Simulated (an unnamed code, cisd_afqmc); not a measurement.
System: PH, charge 0, triplet. PH (SMILES [PH], triplet).
B3LYP-D3(BJ)/def2-TZVP minimum from the unnamed code:
```
P
H 1 1.4285
```
Charge 0, spin multiplicity 3.

Atomisation energy term by term, kcal/mol (programs: unnamed code, cisd_afqmc). Radicals and triplets start from unrestricted determinants; spin-orbit coupling is neglected. Correlated methods leave the cores frozen. Rows without X2C or -DK are non-relativistic. The Monte Carlo rows (phaseless AFQMC, CISD trial, step 0.005/hartree) carry one-sigma bars that omit the constraint's bias. Outlying blocks are dropped, and bars are widened where a walk drifts. Over all cases where full CI ran beside it in this data, AFQMC minus full CI had a median of +0.1 mEh and passed +0.4 mEh in a tenth of the cases. CBS(X,Y): correlation extrapolated as X^-3, Hartree-Fock from the larger set (Q,5: extrapolated as (X+1)exp(-9√X)). A bracket is a step between two methods taken in the basis named. '+ core + X2C': CCSD(T) terms for core correlation (cc-pwCVTZ, 1s frozen past Ne) and scalar relativity (cc-pVTZ-DK). Full CI freezes restricted core orbitals, also for open shells; the composite that ends in it estimates full CI at the basis-set limit. Where a partner has so few electrons that a lower coupled-cluster level is exact, that level stands in.

```csv
term,basis,kcal/mol
Hartree-Fock,"CBS(cc-pV(Q+d)Z,cc-pV(5+d)Z)",52.14
CCSD correlation,"CBS(cc-pV(Q+d)Z,cc-pV(5+d)Z)",20.68
(T),"CBS(cc-pV(Q+d)Z,cc-pV(5+d)Z)",0.46
CCSDT(Q) - CCSD(T),cc-pV(5+d)Z,0.11
FCI - CCSDT(Q),cc-pV(T+d)Z,0.02
core correlation,cc-pwCVTZ,0.14
scalar relativity,"X2C, cc-pVTZ-DK",-0.13
minus zero-point energy,"B3LYP-D3(BJ)/def2-TZVP, harmonic",-3.35
sum: D0,,70.1
```

The step beyond CCSD(T) by other levels: FCI in cc-pV(D+d)Z 0.13; CCSDTQ in cc-pV(D+d)Z 0.12; AFQMC/CISD in cc-pV(D+d)Z 0.03 ± 0.04; CCSDT(Q) in cc-pV(D+d)Z 0.13; FCI in cc-pV(T+d)Z 0.09; CCSDTQ in cc-pV(T+d)Z 0.07; CCSDT(Q) in cc-pV(T+d)Z 0.07; CCSDT(Q) in cc-pV(Q+d)Z 0.10 kcal/mol.
